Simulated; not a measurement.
Ga(H)2(Me)(PH3) (CH₈GaP), SMILES P.[CH3][GaH2] (of its parts, which are bonded in the computed structure), neutral, multiplicity 1.

Geometry: r2SCAN-D4/def2-SVP. The structure was generated by enumeration; whether it is a known compound was not checked.

Two levels are set side by side: PBE/def2-SVPD and CAM-B3LYP/def2-SVPD. Energy differences of separate SCF runs at the same geometry; the states with an electron removed or added have multiplicity 2 and 2. Differences are taken from unrounded values.

```csv
quantity,CAM-B3LYP,PBE,PBE minus CAM-B3LYP
vertical ionisation energy (eV),9.60,9.27,-0.33
vertical singlet–triplet gap (eV),6.53,5.74,-0.79
```
